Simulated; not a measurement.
Question: The mean radii <r> (bohr) of the occupied orbitals of an atom or ion are listed with their occupations. All-electron calculation, Dirac Kohn-Sham, PBE, spin-unpolarised, spherical densities, finite nucleus; Fermi nuclear charge, rms radius of each element as measured or else 0.836 A^(1/3) + 0.57 fm. Program: a radial shooting solver on a logarithmic mesh with Libxc functionals.

| orbital | occ. | <r> |
|---|---|---|
| 1s1/2 | 2 | 0.01261 |
| 2s1/2 | 2 | 0.05203 |
| 2p1/2 | 2 | 0.04177 |
| 2p3/2 | 4 | 0.05270 |
| 3s1/2 | 2 | 0.1358 |
| 3p1/2 | 2 | 0.1271 |
| 3p3/2 | 4 | 0.1467 |
| 3d3/2 | 4 | 0.1260 |
| 3d5/2 | 6 | 0.1317 |
| 4s1/2 | 2 | 0.2937 |
| 4p1/2 | 2 | 0.2909 |
| 4p3/2 | 4 | 0.3287 |
| 4d3/2 | 4 | 0.3234 |
| 4d5/2 | 6 | 0.3344 |
| 4f5/2 | 6 | 0.3190 |
| 4f7/2 | 8 | 0.3243 |
| 5s1/2 | 2 | 0.6022 |
| 5p1/2 | 2 | 0.6221 |
| 5p3/2 | 4 | 0.7024 |
| 5d3/2 | 4 | 0.7745 |
| 5d5/2 | 6 | 0.8025 |
| 6s1/2 | 2 | 1.334 |
| 6p1/2 | 2 | 1.492 |
| 6p3/2 | 4 | 1.766 |
| 5f5/2 | 6 | 1.227 |
| 7s1/2 | 1 | 3.913 |
| 5f7/2 | 3 | 1.283 |
| 7p1/2 | 1 | 5.287 |

Name the element and its charge. Open shells, if any, fill j = l - 1/2 first.

Answer: Z = 97, berkelium, charge 0: Bk in [Rn] 5f9 7s1 7p1. The 1s radius gives Z: for a bare nucleus <r> = (2 gamma + 1)/(2Z) with gamma = sqrt(1 - (Z/c)^2), 0.01244 bohr for Z = 97, and screening makes it slightly larger (0.01261 here). The occupations add up to 97, and the charge is Z minus that.

Timing: the run behind this needed 0.31 s of wall time on one thread (processor not recorded).
